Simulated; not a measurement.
Values are calculated unless marked as measured or tabulated.
Lr LXXX, 24 electrons, occupied as [Ar] 3d5 4p1 (not the ground configuration). Code: a radial shooting solver on a logarithmic mesh with Libxc functionals. Model: scalar-relativistic Kohn-Sham, XLYP, spin-polarised, spherical densities, finite nucleus; open shells are filled with parallel spins first (spin-orbit coupling, left out, can overturn this in heavy ions); Fermi nuclear charge, rms radius 5.95 fm (estimated from 0.836 A^(1/3) + 0.57 fm).

Local quantities along the radius. ELF = 1/(1 + alpha^2) is the electron localisation function; alpha = (tau - tau_W)/tau_unif compares the Pauli kinetic energy density with that of the uniform gas (summed over spins). tau is taken from the large components.

r (bohr)     ELF    alpha
0.0006953  1.000  0.01526
0.0008769  1.000  0.01738
0.001106   1.000  0.02020
0.001406   0.999  0.02420
0.001773   0.999  0.02968
0.002236   0.999  0.03772
0.00282    0.998  0.05005
0.003585   0.995  0.07081
0.004521   0.989   0.1054
0.005701   0.973   0.1681
0.00719    0.923   0.2879
0.009067   0.788   0.5181
0.01153    0.538   0.9259
0.01454    0.359    1.336
0.01833    0.364    1.323
0.02312    0.537   0.9276
0.02939    0.731   0.6073
0.03706    0.787   0.5203
0.04674    0.672   0.6982
0.05895    0.377    1.284
0.07494    0.325    1.440
0.0945     0.623   0.7772
0.1192     0.795   0.5073
0.1503     0.733   0.6034
0.1911     0.338    1.400
0.241      0.147    2.410
0.3039     0.240    1.777
0.3832     0.144    2.433
0.4872     0.011    9.455
0.6144     0.000    87.20

On this mesh the ELF has minima near r = 0.016, 0.066, 0.24 bohr, which separate the shells, and maxima near 0.037 (0.79), 0.12 (0.80), 0.30 (0.24).

Timing: the run behind this took 0.16 s of wall time on one thread (processor not recorded).
